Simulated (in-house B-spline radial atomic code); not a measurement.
# CAM-B3LYP excitations of Fr+

Method: CAM-B3LYP. Computed with a B-spline radial code for spherical atoms: linear response of the closed shell [Xe] 4f14 5d10 6s2 6p6 with the functional's adiabatic kernel; scalar-relativistic (spin-free one-electron X2C), finite nucleus, no spin-orbit coupling, no double excitations, S, P, D and F terms only; shells from n = 4 respond. Only terms of natural parity with L up to 3 were computed.

Spin-orbit coupling is strong here, so these LS terms don't match observed levels.

Command:
```bash
python run_td.py task.json out
```
Settings (radii: box in bohr, nucleus in fm):
```
Z                        87
electrons                86
configuration            [Xe] 4f14 5d10 6s2 6p6
hamiltonian              x2c
method                   camb3lyp
box_radius               41.61
rms_radius               5.6951
intervals                73
```

Run time, properties included: 14 s on 1 thread of Arm Neoverse N1 (shared host).

The lowest states, in the order of their Tamm-Dancoff energies; the method's threshold (minus the highest occupied level) is 20.176 eV. Labels give the largest channel, * marks a mixed state, and oscillator strengths are full-response dipole values. Semilocal kernels can invert the small singlet-triplet splittings of Rydberg terms. Energies in eV:

```
     state  full response  Tamm-Dancoff  oscillator strength
6p → 7s 3P         11.616        11.629                    -
6p → 7s 1P         11.949        11.961                0.484
6p → 6d 3P         13.041        13.067                    -
6p → 6d 3F         13.138        13.186                    -
6p → 6d 1F              ?             ?                    -
6p → 7p 3S         14.310        14.316                    -
6p → 7p 3D         14.474        14.479                    -
6p → 7p 1D         14.543        14.547                    -
6p → 7p 1S         15.123        15.193                    -
6p → 6d 1P              ?             ?                    ?
6p → 8s 3P         16.472        16.474                    -
6p → 8s 1P         16.558        16.563                0.194
6p → 7d 3P         17.093        17.097                    -
6p → 7d 3F         17.117        17.124                    -
6p → 7d 1F         17.216        17.218                    -
6p → 8p 3S         17.299        17.300                    -
```

Q: Where does 6p → 6d 1F lie?

A: At 13.736 eV in full response, 13.744 eV in Tamm-Dancoff.

Q: Where does 6p → 6d 1P lie?

A: At 15.090 eV in full response, 15.275 eV in Tamm-Dancoff, oscillator strength 2.59.

Q: How large is the singlet-triplet splitting of 6p → 7s (P terms) in Tamm-Dancoff?

A: 0.332 eV, from the unrounded values.

Q: What polarisabilities and dispersion coefficient does the method give?

A: Dipole 20.02 bohr³, quadrupole 122.7 bohr⁵, C6 205.7 hartree·bohr⁶ for two such species.
